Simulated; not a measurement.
Pa LXVI, configuration [Ar] 3d8. Method: scalar-relativistic Kohn-Sham, PBE, spin-polarised, spherical densities, finite nucleus; open shells are filled with parallel spins first (spin-orbit coupling, left out, can overturn this in heavy ions); Fermi nuclear charge, rms radius 5.6995 fm; computed with a radial shooting solver on a logarithmic mesh with Libxc functionals.

Normalised radial functions P(r) = r R(r), r in bohr:

```
   r/bohr * 3d up, o 3d down (the largest magnitude, 2.83, reaches the edge; | marks zero, & curves that meet)
0.0005514 &
 0.000784 &
 0.001115 &
 0.001585 &
 0.002254 &
 0.003205 &
 0.004557 &
 0.006479 &
 0.009213 |&
   0.0131 | &
  0.01863 |   &
  0.02628 |       &
  0.03736 |                &
  0.05312 |                             &
  0.07554 |                                             &
   0.1074 |                                                      &
   0.1527 |                                               &
   0.2172 |                          &
   0.3088 |       &
   0.4391 |&
   0.6243 &
   0.8877 &
```

3d up: eigenvalue -7529.1 eV, 0 radial nodes, <r> = 0.134 bohr, 90 % of the charge inside 0.205 bohr. 3d down: eigenvalue -7513.4 eV, 0 radial nodes, <r> = 0.134 bohr, 90 % of the charge inside 0.205 bohr.

The run behind this took 0.15 s on one thread (processor not recorded).
